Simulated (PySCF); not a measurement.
C2H4N (SMILES C1C[N]1), doublet (typed; the unrestricted solution is spin-contaminated), at a GFN2-xTB geometry, with bond 7-3 at 2.0 times its length.

PySCF was given this input:
```python
from pyscf import gto, scf

mol = gto.M(
    atom='''
C    -0.00027799   -0.32272570    0.73955047
N     0.02222337    0.88028730   -0.00224686
C    -0.01610192   -0.32609726   -0.73789441
H    -0.90694510   -0.54143366    1.29428837
H    -0.93443179   -0.54729018   -1.27208211
H     0.90578975   -0.58724649    1.27497792
H     1.77270804   -0.86010878   -1.84489071
''',
    basis='pcseg-1',
    spin=1,
    verbose=4,
)

mf = scf.UHF(mol)
mf.kernel()
```

What does this run give for the Mulliken (on the basis functions themselves) charges in atom order, total energy?


```
Item                                                                                                                           Value
------------------------------------------------------------------  ----------------------------------------------------------------
Mulliken (on the basis functions themselves) charges in atom order  C1 -0.06, N2 -0.31, C3 -0.07, H4 0.13, H5 0.15, H6 0.14, H7 0.02
total energy                                                                                                            -132.2663 Eh
```

These values belong to the state on which the SCF converged, which isn't shown to be the lowest.
